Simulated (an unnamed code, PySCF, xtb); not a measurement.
Energy difference 4 R1 + R2 → P1, each structure at its B3LYP-D3(BJ)/def2-TZVP stationary point, reached from a drawn start (curvature not checked).
P1, ClH9O4 (SMILES O.O.O.[Cl-].[OH3+]) (charge 0, multiplicity 1):
```xyz
14

O      0.019    -0.014    -1.449
H      0.968    -0.037    -1.033
H     -0.421     0.798    -0.997
H     -0.456    -0.830    -1.036
O      2.146    -0.131    -0.082
H      1.664    -0.150     0.789
H      2.788     0.584    -0.031
O     -0.842     1.866     0.027
H     -0.628     1.379     0.872
H     -1.734     2.217     0.112
O     -0.964    -1.904    -0.076
H     -0.718    -1.490     0.796
H     -1.881    -2.188    -0.014
Cl     0.059    -0.101     2.122
```
R1, H2O (SMILES O) (charge 0, multiplicity 1, Z-matrix in Å and degrees):
```
O
H 1 0.9627
H 1 0.9627 2 105.24
```
R2: HCl (SMILES Cl), charge 0, multiplicity 1.

P less R. No zero-point or thermal terms. One arrangement of each flexible species, with no search for the lowest. No counterpoise correction.

Frozen-core correlation throughout.

Programs: the unnamed code with Gaussian orbitals; PySCF for the D3/D4 terms; xtb for the GFN methods. Each number belongs to the level named beside it.

Question: One of these levels gives -141.6 kJ/mol for the reaction energy. Which?
A) B2PLYP/def2-TZVPPD
B) GFN1-xTB
C) B3LYP-D3(BJ)/def2-TZVPPD
D) PBE-D4/def2-TZVPPD

Answer: A, B2PLYP/def2-TZVPPD. The others give -122.0 (GFN1-xTB), -187.4 (PBE-D4/def2-TZVPPD), -166.4 (B3LYP-D3(BJ)/def2-TZVPPD)
